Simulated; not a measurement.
Values are calculated unless marked as measured or tabulated.
Problem. The mean radii <r> (bohr) of the occupied orbitals of an atom or ion are listed with their occupations. Level of theory: scalar-relativistic Kohn-Sham, BLYP, spin-polarised, spherical densities, point nucleus (a radial shooting solver on a logarithmic mesh with Libxc functionals).

| orbital | occ. | <r> |
|---|---|---|
| 1s down | 1 | 0.01408 |
| 1s up | 1 | 0.01408 |
| 2s up | 1 | 0.05918 |
| 2s down | 1 | 0.05918 |
| 2p up | 3 | 0.05486 |
| 2p down | 3 | 0.05486 |
| 3s up | 1 | 0.1527 |
| 3s down | 1 | 0.1527 |
| 3p up | 3 | 0.1565 |
| 3p down | 3 | 0.1565 |
| 3d up | 5 | 0.1422 |
| 3d down | 5 | 0.1422 |
| 4s up | 1 | 0.3316 |
| 4s down | 1 | 0.3316 |
| 4p up | 3 | 0.3565 |
| 4p down | 3 | 0.3565 |
| 4d up | 5 | 0.3707 |
| 4d down | 5 | 0.3707 |
| 4f up | 7 | 0.3703 |
| 4f down | 7 | 0.3702 |
| 5s up | 1 | 0.6970 |
| 5s down | 1 | 0.6970 |
| 5p up | 3 | 0.7848 |
| 5p down | 3 | 0.7848 |
| 5d up | 5 | 0.9290 |
| 5d down | 5 | 0.9288 |
| 6s up | 1 | 1.531 |
| 6s down | 1 | 1.528 |
| 6p up | 3 | 1.866 |
| 6p down | 3 | 1.860 |
| 7s up | 1 | 3.703 |
| 7s down | 1 | 3.747 |
| 6d up | 1 | 2.849 |

Name the element and its charge. Open shells, if any, are filled with parallel spins first.

Solution. Z = 90, thorium, charge +1: Th+ in [Rn] 6d1 7s2. The 1s radius gives Z: for a bare nucleus <r> = (2 gamma + 1)/(2Z) with gamma = sqrt(1 - (Z/c)^2), 0.01393 bohr for Z = 90, and screening makes it slightly larger (0.01408 here). The occupations add up to 89, and the charge is Z minus that.

Timing: the calculation behind this took 0.44 s on one thread (processor not recorded).
